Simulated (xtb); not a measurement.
xtb input (GFN2-xTB):

```bash
xtb mol.xyz --gfn 2 --sp --chrg 1 --uhf 1
```
mol.xyz:
```
8

C     -1.37308769    -0.06811380     0.02920816
C      0.09606742    -0.07983599     0.33989687
F      0.74318640    -0.99023898    -0.45604089
F      0.64842335     1.14679341     0.07269520
H     -1.80041479    -1.05106094     0.22648490
H     -1.52042358     0.18509716    -1.02061993
H     -1.87675641     0.67054356     0.65243748
H      0.33522867    -0.32587093     1.37717858
```

Output:

```
-----------------------------------------------------------
     |                   =====================                   |
     |                           x T B                           |
     |                   =====================                   |
     |                         S. Grimme                         |
     |          Mulliken Center for Theoretical Chemistry        |
     |                    University of Bonn                     |
      -----------------------------------------------------------

   xtb is free software: you can redistribute it and/or modify it under
   the terms of the GNU Lesser General Public License as published by
   the Free Software Foundation, either version 3 of the License, or
   (at your option) any later version.

   xtb is distributed in the hope that it will be useful,
   but WITHOUT ANY WARRANTY; without even the implied warranty of
   MERCHANTABILITY or FITNESS FOR A PARTICULAR PURPOSE.  See the
   GNU Lesser General Public License for more details.

   Cite this work as:
   * C. Bannwarth, E. Caldeweyher, S. Ehlert, A. Hansen, P. Pracht,
     J. Seibert, S. Spicher, S. Grimme, WIREs Comput. Mol. Sci., 2020, 11,
     e01493. DOI: 10.1002/wcms.1493

   for GFN2-xTB:
   * C. Bannwarth, S. Ehlert and S. Grimme., J. Chem. Theory Comput., 2019,
     15, 1652-1671. DOI: 10.1021/acs.jctc.8b01176
   for GFN1-xTB:
   * S. Grimme, C. Bannwarth, P. Shushkov, J. Chem. Theory Comput., 2017,
     13, 1989-2009. DOI: 10.1021/acs.jctc.7b00118
   for GFN0-xTB:
   * P. Pracht, E. Caldeweyher, S. Ehlert, S. Grimme, ChemRxiv, 2019, preprint.
     DOI: 10.26434/chemrxiv.8326202.v1
   for GFN-FF:
   * S. Spicher and S. Grimme, Angew. Chem. Int. Ed., 2020, 59, 15665-15673.
     DOI: 10.1002/anie.202004239

   for ALPB and GBSA implicit solvation:
   * S. Ehlert, M. Stahn, S. Spicher, S. Grimme, J. Chem. Theory Comput.,
     2021, 17, 4250-4261. DOI: 10.1021/acs.jctc.1c00471

   for ddCOSMO and CPCM-X implicit solvation:
   * M. Stahn, S. Ehlert, S. Grimme, J. Phys. Chem. A,
     2023, XX, XXXX-XXXX. DOI: 10.1021/acs.jpca.3c04382

   for DFT-D4:
   * E. Caldeweyher, C. Bannwarth and S. Grimme, J. Chem. Phys., 2017,
     147, 034112. DOI: 10.1063/1.4993215
   * E. Caldeweyher, S. Ehlert, A. Hansen, H. Neugebauer, S. Spicher,
     C. Bannwarth and S. Grimme, J. Chem. Phys., 2019, 150, 154122.
     DOI: 10.1063/1.5090222
   * E. Caldeweyher, J.-M. Mewes, S. Ehlert and S. Grimme, Phys. Chem. Chem. Phys.
     2020, 22, 8499-8512. DOI: 10.1039/D0CP00502A

   for sTDA-xTB:
   * S. Grimme and C. Bannwarth, J. Chem. Phys., 2016, 145, 054103.
     DOI: 10.1063/1.4959605

   in the mass-spec context:
   * V. Asgeirsson, C. Bauer and S. Grimme, Chem. Sci., 2017, 8, 4879.
[...]
 Dispersion                     ...        0 min,  0.000 sec (  0.829%)
 classical contributions        ...        0 min,  0.000 sec (  0.356%)
 integral evaluation            ...        0 min,  0.001 sec ( 15.519%)
 iterations                     ...        0 min,  0.002 sec ( 48.866%)
 molecular gradient             ...        0 min,  0.001 sec ( 30.026%)
 printout                       ...        0 min,  0.000 sec (  2.315%)

         :::::::::::::::::::::::::::::::::::::::::::::::::::::
         ::                     SUMMARY                     ::
         :::::::::::::::::::::::::::::::::::::::::::::::::::::
         :: total energy             -15.186808616214 Eh    ::
         :: gradient norm              0.089288553881 Eh/a0 ::
         :: HOMO-LUMO gap             12.984695868890 eV    ::
         ::.................................................::
         :: SCC energy               -15.286406100630 Eh    ::
         :: -> isotropic ES            0.144579634633 Eh    ::
         :: -> anisotropic ES         -0.003387787112 Eh    ::
         :: -> anisotropic XC         -0.003790182001 Eh    ::
         :: -> dispersion             -0.001891282820 Eh    ::
         :: repulsion energy           0.099597484416 Eh    ::
         :: add. restraining           0.000000000000 Eh    ::
         :: total charge               1.000000000000 e     ::
         :::::::::::::::::::::::::::::::::::::::::::::::::::::

           -------------------------------------------------
          |                Property Printout                |
           -------------------------------------------------

    * Orbital Energies and Occupations

         #    Occupation            Energy/Eh            Energy/eV
      -------------------------------------------------------------
         1        2.0000           -1.1171154             -30.3983
         2        2.0000           -1.1068164             -30.1180
         3        2.0000           -0.9413117             -25.6144
         4        2.0000           -0.8931931             -24.3050
         5        2.0000           -0.8659623             -23.5640
         6        2.0000           -0.8566367             -23.3103
         7        2.0000           -0.8225403             -22.3825
         8        2.0000           -0.7875780             -21.4311
         9        2.0000           -0.7776451             -21.1608
        10        2.0000           -0.7758303             -21.1114
        11        1.9986           -0.7461918             -20.3049
        12        1.9984           -0.7460688             -20.3016
        13        1.0031           -0.7344757             -19.9861 (HOMO)
Note: The following floating-point exceptions are signalling: IEEE_DENORMAL
normal termination of xtb
        14                         -0.2572969              -7.0014 (LUMO)
        15                         -0.2328175              -6.3353
        16                         -0.1726397              -4.6978
        17                         -0.1098700              -2.9897
        18                         -0.0907546              -2.4696
        19                         -0.0241803              -0.6580
        20                         -0.0120588              -0.3281
      -------------------------------------------------------------
                  HL-Gap            0.4771788 Eh           12.9847 eV
             Fermi-level           -0.6179292 Eh          -16.8147 eV

     #   Z          covCN         q      C6AA      α(0)
     1   6 C        3.753    -0.131    23.082     6.851
     2   6 C        3.467     0.306    17.718     6.323
     3   9 F        0.785    -0.038     9.694     3.678
     4   9 F        0.785    -0.038     9.694     3.678
     5   1 H        0.925     0.180     1.205     1.716
     6   1 H        0.925     0.263     0.828     1.423
     7   1 H        0.925     0.180     1.205     1.716
     8   1 H        0.924     0.279     0.775     1.377

 Mol. C6AA /au·bohr⁶  :        364.867200
 Mol. C8AA /au·bohr⁸  :       7671.579797
 Mol. α(0) /au        :         26.762578

Wiberg/Mayer (AO) data.
largest (>0.10) Wiberg bond orders for each atom

 ---------------------------------------------------------------------------
     #   Z sym  total        # sym  WBO       # sym  WBO       # sym  WBO
 ---------------------------------------------------------------------------
     1   6 C    3.851 --     2 C    0.976     5 H    0.944     7 H    0.944
                             6 H    0.771
     2   6 C    3.831 --     4 F    1.025     3 F    1.025     1 C    0.976
                             8 H    0.764
     3   9 F    1.335 --     2 C    1.025     4 F    0.130
     4   9 F    1.335 --     2 C    1.025     3 F    0.130
     5   1 H    0.967 --     1 C    0.944
     6   1 H    0.916 --     1 C    0.771
     7   1 H    0.967 --     1 C    0.944
     8   1 H    0.899 --     2 C    0.764
 ---------------------------------------------------------------------------

Topologies differ in total number of bonds
Writing topology from bond orders to xtbtopo.mol

molecular dipole:
                 x           y           z       tot (Debye)
 q only:       -1.537      -0.250       0.734
   full:       -1.457      -0.281       0.875       4.377
molecular quadrupole (traceless):
                xx          xy          yy          xz          yz          zz
 q only:        3.581      -0.028      -3.622       1.443      -0.897       0.041
  q+dip:        2.824      -0.248      -4.642       2.411      -1.586       1.818
   full:        3.000      -0.249      -4.552       2.425      -1.491       1.552

           -------------------------------------------------
          | TOTAL ENERGY              -15.186808616214 Eh   |
          | GRADIENT NORM               0.089288553881 Eh/α |
          | HOMO-LUMO GAP              12.984695868890 eV   |
           -------------------------------------------------

------------------------------------------------------------------------
------------------------------------------------------------------------
 total:
 SCF:
```
